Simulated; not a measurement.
Values are calculated unless marked as measured or tabulated.
Q: The polonium ion Po9+, configuration [Xe] 4f14 5d7. Level of theory: scalar-relativistic Kohn-Sham, PBE, spin-polarised, spherical densities, finite nucleus; open shells are filled with parallel spins first (spin-orbit coupling, left out, can overturn this in heavy ions); Fermi nuclear charge, rms radius 5.5628 fm (a radial shooting solver on a logarithmic mesh with Libxc functionals). Some entries of the table are withheld. Estimate them.

orbital,occ.,eigenvalue (eV),r(max) (bohr),<r> (bohr)
1s up,1,-93350.48,0.009481,0.01554
1s down,1,-93350.48,0.009481,0.01554
2s up,1,-16964.22,0.05526,0.06539
2s down,1,-16963.78,0.05526,0.06539
2p up,3,-14497.35,0.04622,0.05967
2p down,3,-14496.98,0.04622,0.05967
3s up,1,-4221.883,0.1558,0.1687
3s down,1,-4221.702,0.1558,0.1687
3p up,3,-3519.162,0.1565,0.1711
3p down,3,-3518.962,0.1565,0.1711
3d up,5,-2822.865,0.1275,0.1551
3d down,5,-2822.534,0.1275,0.1551
4s up,1,-1087.059,0.3495,0.3700
4s down,1,-1086.641,0.3495,0.3700
4p up,3,-856.5951,0.3695,0.3951
4p down,3,-856.2065,0.3696,0.3951
4d up,5,-596.1344,0.3746,0.4138
4d down,5,-595.6785,0.3747,0.4137
4f up,7,-310.1634,0.3342,0.4274
4f down,7,-309.6056,0.3342,0.4266
5s up,1,-305.8011,0.7502,0.7995
5s down,1,-303.3654,0.7483,0.7973
5p up,3,-238.4477,0.8318,0.8962
5p down,3,-235.5991,0.8295,0.8944
5d up,5,-160.6182,0.9625,1.065
5d down,2,-157.5805,0.9604,1.067
6s up,0,-124.0845,1.559,1.621
6s down,0,-122.2949,1.568,1.632
6p up,0,-103.0885,1.773,(1)
6p down,0,-101.6889,1.782,(2)

A: 
(1) 6p up <r> (bohr): 1.833
(2) 6p down <r> (bohr): 1.845

Run time: the run behind this took 0.27 s (wall time) on one thread (processor not recorded).
